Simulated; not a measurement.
All-electron atom: Ne II in [He] 2s1 2p5 3p1 (not the ground configuration). Calculated with a radial shooting solver on a logarithmic mesh with Libxc functionals: scalar-relativistic Kohn-Sham, SCAN, spin-polarised, spherical densities, finite nucleus; open shells are filled with parallel spins first; meta-GGA in the generalised Kohn-Sham scheme; Fermi nuclear charge, rms radius 3.0055 fm.

Unscreened Slater integrals over Kohn-Sham orbitals (eV). They are taken over the spin-up orbitals.

\begin{tabular}{lr}
integral & value \\ \hline
F0(3p,3p) & 6.7218 \\
F2(3p,3p) & 3.5185 \\
F0(3p,2p) & 8.9885 \\
F2(3p,2p) & 1.2750 \\
G0(3p,2p) & 0.49966 \\
G2(3p,2p) & 0.47676 \\
F0(3p,2s) & 8.9535 \\
G1(3p,2s) & 0.40812 \\
F0(3p,1s) & 9.6356 \\
G1(3p,1s) & 0.30503 \\
F0(2p,2p) & 31.068 \\
F2(2p,2p) & 14.227 \\
F0(2p,2s) & 30.396 \\
G1(2p,2s) & 18.401 \\
F0(2p,1s) & 43.992 \\
G1(2p,1s) & 5.3793 \\
F0(2s,2s) & 30.036 \\
F0(2s,1s) & 42.491 \\
G0(2s,1s) & 3.3413 \\
F0(1s,1s) & 162.42 \\
\end{tabular}

Derived for the open shells (J is the average intra-shell exchange parameter used in DFT+U). 2p: J = F2/5 = 2.845 eV. 3p: J = F2/5 = 0.7037 eV.

Time and hardware: the run behind this needed 0.2 s of wall time on one thread (processor not recorded).
